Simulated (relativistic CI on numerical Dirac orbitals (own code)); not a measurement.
# Energy levels of Md⁶⁷⁺

Computed by Dirac-Coulomb-Breit CI, separate exchange-only KLI orbitals for each configuration, model QED, unscaled Slater integrals (own radial code, finite nucleus).

Configurations in the expansion (outside the closed core [Ar] 3d10): 4s²4p⁴, 4s²4p³4d, 4s4p⁵, 4p⁶, 4s²4p³4f, 4s4p⁴4d, 4s4p⁴4f, 4s²4p²4d4f, 4s4p³4d², 4p⁵4d, 4p⁵4f, 4s4p³4f², 4s²4p³5s, 4p⁴4d4f, 4s²4p²4f5s, 4s²4p³5p, 4s4p³4d5s, 4p⁵5s, 4s²4p³5d, 4s4p⁴5s, 4s²4p³5f, 4s²4p³5g, 4s4p⁴5p, 4p⁴4f5s, 4s4p⁴5d, 4s²4p³6s, 4s4p⁴5f, 4s²4p²4d², 4s²4p4d³, 4s²4p4d²4f, 4s4p²4d³, 4s4p²4d²4f, 4s²4p4d²5s, 4s²4p²4f², 4s²4p4d4f², 4s²4p4f³, 4s4p²4d4f², 4s4p²4f³, 4s²4p4f²5s, 4s²4p²5s², 4s²4p4d5s², 4s²4p4f5s², 4s4p²4d5s², 4s4p²4f5s². Double excitations out of closed p, d and f shells are left out; levels of such configurations are missing from the list, as are those of other unlisted configurations, and high levels can miss mixing partners. These lack a partner that the ground configuration has and come out too high: 4s²4p³5p, 4s²4p³5d, 4s4p⁴5s, 4s²4p³5f, 4s²4p³5g.

The lowest level is 4s²4p⁴ ³P2, with 67 % of that term; Hund's rules for 4s²4p⁴ give ³P with J = 2, in agreement.

```tsv
No.	Configuration	Term	J	E (Ry)	%	Landé g	jj configuration (%)
1	4s²4p⁴	³P	2	0.0000	67	1.327	4p3/2^2 (100)
2	4s²4p⁴	¹S	0	1.0376	65		4p3/2^2 (100)
3	4p³(2P°)4d	³D°	2	18.6450	32	1.045	4p3/2 4d3/2 (99)
4	4p³(2P°)4d	³P°	0	19.0013	64		4p3/2 4d3/2 (100)
5	4p³(2P°)4d	³D°	1	19.1118	35	1.086	4p3/2 4d3/2 (99)
6	4p³(2P°)4d	³F°	3	19.1326	27	1.073	4p3/2 4d3/2 (99)
7	4p³(2P°)4d	³F°	4	26.2006	51	1.245	4p3/2 4d5/2 (100)
8	4p³(2D°)4d	³D°	2	26.7644	34	1.221	4p3/2 4d5/2 (99)
9	4p³(2P°)4d	³D°	3	27.9383	46	1.213	4p3/2 4d5/2 (98)
10	4p³(4S°)4d	³D°	1	28.4029	33	1.063	4p3/2 4d5/2 (99)
11	4s²4p⁴	³P	1	37.6535	99	1.491	4p1/2 4p3/2^3 (99)
12	4p²(1S)4d²(3F)	³F	2	37.8350	40	0.773	4p1/2^2 4d3/2^2 (99)
13	4s²4p⁴	¹D	2	38.1234	66	1.147	4p1/2 4p3/2^3 (98)
14	4p²(3P)4d²(1S)	³P	0	38.9788	59		4p1/2^2 4d3/2^2 (99)
15	4p²(1S)4d²(3F)	³F	3	45.7838	31	1.068	4p1/2^2 4d3/2 4d5/2 (92)
16	4p²(1S)4d²(1G)	¹G	4	46.0199	21	1.036	4p1/2^2 4d3/2 4d5/2 (78)
17	4p²(1S)4d²(3P)	³P	2	46.2830	21	1.138	4p1/2^2 4d3/2 4d5/2 (93)
18	4p²(1S)4d²(3P)	³P	1	46.6152	38	1.501	4p1/2^2 4d3/2 4d5/2 (99)
19	4p³(2P°)4f	³F	3	47.8273	30	0.982	4p3/2 4f5/2 (91)
20	4p³(2P°)4f	³F	2	48.2135	38	0.920	4p3/2 4f5/2 (94)
21	4p³(2P°)4f	³D	1	48.4059	59	0.481	4p3/2 4f5/2 (99)
22	4p³(2P°)4f	³G	4	48.8342	25	1.079	4p3/2 4f5/2 (71)
23	4p³(2P°)4f	³G	5	50.4340	52	1.194	4p3/2 4f7/2 (100)
24	4p³(4S°)4f	³F	3	50.4560	33	1.147	4p3/2 4f7/2 (99)
25	4p³(2P°)4f	³F	4	50.5533	42	1.146	4p3/2 4f7/2 (82)
26	4s4p⁵	³P°	2	51.1489	93	1.480	4s 4p3/2^3 (93)
27	4p³(2P°)4f	¹D	2	51.3326	28	1.049	4p3/2 4f7/2 (95)
28	4s4p⁵	¹P°	1	52.6082	54	1.174	4s 4p3/2^3 (85)
29	4p²(1S)4d²(3F)	³F	4	54.7774	29	1.171	4p1/2^2 4d5/2^2 (91)
30	4p²(1S)4d²(3P)	³P	2	54.9770	21	1.184	4p1/2^2 4d5/2^2 (96)
31	4p³(2D°)4d	³F°	2	55.7482	44	1.028	4p1/2 4p3/2^2 4d3/2 (99)
32	4p³(4S°)4d	⁵D°	1	55.7818	43	1.014	4p1/2 4p3/2^2 4d3/2 (97)
33	4p³(4S°)4d	⁵D°	0	55.8630	55		4p1/2 4p3/2^2 4d3/2 (99)
34	4p²(3P)4d²(1S)	³P	0	55.9421	62		4p1/2^2 4d5/2^2 (98)
35	4p³(2D°)4d	³G°	3	56.2045	36	1.062	4p1/2 4p3/2^2 4d3/2 (98)
36	4p³(2D°)4d	³G°	4	56.5930	50	1.041	4p1/2 4p3/2^2 4d3/2 (99)
37	4p³(2P°)4d	³F°	2	57.3001	69	0.792	4p1/2 4p3/2^2 4d3/2 (98)
38	4p³(2D°)4d	³D°	3	58.2986	36	1.164	4p1/2 4p3/2^2 4d3/2 (98)
39	4p³(2D°)4d	³D°	2	58.5238	34	1.246	4p1/2 4p3/2^2 4d3/2 (94)
40	4p³(2D°)4d	³P°	1	58.7524	38	1.530	4p1/2 4p3/2^2 4d3/2 (91)
41	4p³(2P°)4d	³D°	1	59.5102	46	0.844	4p1/2 4p3/2^2 4d3/2 (95)
42	4p³(2D°)4d	³D°	3	63.1390	54	1.313	4p1/2 4p3/2^2 4d5/2 (99)
43	4p³(4S°)4d	⁵D°	4	63.1492	53	1.301	4p1/2 4p3/2^2 4d5/2 (99)
44	4p³(2D°)4d	³F°	4	63.8053	70	1.174	4p1/2 4p3/2^2 4d5/2 (99)
45	4p³(2D°)4d	³G°	5	63.9775	99	1.189	4p1/2 4p3/2^2 4d5/2 (99)
46	4p³(4S°)4d	³D°	1	64.1422	47	0.875	4p1/2 4p3/2^2 4d5/2 (98)
47	4p³(2D°)4d	¹S°	0	64.2097	55		4p1/2 4p3/2^2 4d5/2 (98)
48	4p³(2P°)4d	³P°	2	64.9213	42	1.286	4p1/2 4p3/2^2 4d5/2 (99)
49	4p³(2P°)4d	¹F°	3	65.2899	36	1.112	4p1/2 4p3/2^2 4d5/2 (99)
50	4p³(4S°)4d	³D°	2	65.8169	45	1.098	4p1/2 4p3/2^2 4d5/2 (98)
51	4p³(2D°)4d	³S°	1	65.8726	40	1.345	4p1/2 4p3/2^2 4d5/2 (97)
52	4p²(1S)4d<2D>4f	³H°	4	66.0409	41	0.824	4p1/2^2 4d3/2 4f5/2 (99)
53	4p³(2D°)4d	¹F°	3	66.3758	45	1.101	4p1/2 4p3/2^2 4d5/2 (97)
54	4p³(2D°)4d	³P°	2	66.4259	46	1.253	4p1/2 4p3/2^2 4d5/2 (95)
55	4p²(1S)4d<2D>4f	³F°	2	66.4317	38	0.824	4p1/2^2 4d3/2 4f5/2 (97)
56	4p²(1S)4d<2D>4f	³G°	3	67.2907	39	0.815	4p1/2^2 4d3/2 4f5/2 (97)
57	4p²(1S)4d<2D>4f	³D°	1	67.9779	36	0.873	4p1/2^2 4d3/2 4f5/2 (99)
58	4s4p⁴(3P)<4P>4d	⁵D	2	68.9511	33	1.404	4s 4p3/2^2 4d3/2 (96)
59	4p²(1S)4d<2D>4f	³G°	4	69.0606	23	1.060	4p1/2^2 4d3/2 4f7/2 (98)
60	4s4p⁴(3P)<4P>4d	⁵P	1	69.1628	39	1.750	4s 4p3/2^2 4d3/2 (96)
61	4p²(1S)4d<2D>4f	³F°	3	69.4390	25	1.143	4p1/2^2 4d3/2 4f7/2 (97)
62	4s4p⁴(3P)<4P>4d	⁵D	3	69.4898	32	1.300	4s 4p3/2^2 4d3/2 (95)
63	4p²(1S)4d<2D>4f	³H°	5	69.6185	28	1.032	4p1/2^2 4d3/2 4f7/2 (95)
64	4p²(1S)4d<2D>4f	³P°	2	69.8797	24	1.303	4p1/2^2 4d3/2 4f7/2 (99)
65	4s4p⁴(3P)<4P>4d	³F	4	69.9021	38	1.217	4s 4p3/2^2 4d3/2 (96)
66	4s4p⁴(1S)<2S>4d	³D	1	70.8033	61	0.869	4s 4p3/2^2 4d3/2 (92)
67	4s4p⁴(3P)<2P>4d	³P	0	71.4866	68		4s 4p3/2^2 4d3/2 (86)
68	4s4p⁴(1S)<2S>4d	³D	2	71.5875	43	1.101	4s 4p3/2^2 4d3/2 (92)
69	4s4p⁴(1D)<2D>4d	³G	3	71.7869	28	0.986	4s 4p3/2^2 4d3/2 (91)
70	4s4p⁴(1S)<2S>4d	³D	1	71.8263	39	0.751	4s 4p3/2^2 4d3/2 (90)
```

Energies count from the lowest computed level; ° marks odd parity. Percentages are summed over parent terms; the parents shown are those of the largest component, closed shells are left out there, and <> holds an intermediate term. Filled j subshells are mostly left out of the jj labels.

The mean weight of the leading LS term, summed over parents, in these 70 levels is 44 %, and that of the leading jj configuration (from the same eigenvectors) 96 %, so jj coupling describes them better and the LS labels are nominal.

At this charge energies of transitions that change n are usually good to better than 1 %, and those within a shell (Δn = 0) to a few per cent.

LS names give the leading component of a level, which can be under half, so a name can repeat, a term be missing and a line seem to break the LS rules.

Time and hardware: the calculation behind this needed 28 s on one thread of Arm Neoverse V2. The host was shared with other jobs.
